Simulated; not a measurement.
Program: an electronic-structure code.

Basis-set series for `BNC(C)C`. Total charge 0; spin multiplicity 1. Geometry: relaxed with PBE0-D4/def2-TZVP. It is one conformer, not always the lowest.

```json
{"functional": "PBE0-D4", "basis": "def2-TZVPP", "functions": "295", "energy (Eh)": "-199.80519", "HOMO (eV)": "-7.83", "LUMO (eV)": "0.27"}
{"functional": "PBE0-D4", "basis": "def2-QZVPP", "functions": "585", "energy (Eh)": "-199.81696", "HOMO (eV)": "-7.84", "LUMO (eV)": "0.18"}
{"functional": "ωB97M-V", "basis": "def2-TZVPP", "functions": "295", "energy (Eh)": "-199.93603", "HOMO (eV)": "-10.18", "LUMO (eV)": "2.04"}
{"functional": "ωB97M-V", "basis": "def2-QZVPP", "functions": "585", "energy (Eh)": "-199.94746", "HOMO (eV)": "-10.18", "LUMO (eV)": "1.68"}
```

(1) Give the rows for def2-SVP. (Best estimate.)

Results:

(1) The calculation gave: 
```json
{"functional": "PBE0-D4", "basis": "def2-SVP", "functions": "120", "energy (Eh)": "-199.58745", "HOMO (eV)": "-7.79", "LUMO (eV)": "0.57"}
{"functional": "ωB97M-V", "basis": "def2-SVP", "functions": "120", "energy (Eh)": "-199.70443", "HOMO (eV)": "-10.13", "LUMO (eV)": "2.61"}
```

Positive LUMOs are unbound and depend on the basis.

Wall times of runs on this molecule (15 atoms): PBE0-D4/def2-SVP single point, 1 s; wB97M-V/def2-SVP single point, 4 s; PBE0-D4/def2-QZVPP single point, 7.5 s; wB97M-V/def2-TZVPP single point, 11 s; PBE0-D4/def2-TZVP relaxation, 14 s; PBE0-D4/def2-TZVP vibrational analysis, 2.9 min. They ran on 4 threads of Arm Neoverse V2. The hosts were shared with other jobs. The program was a development build.
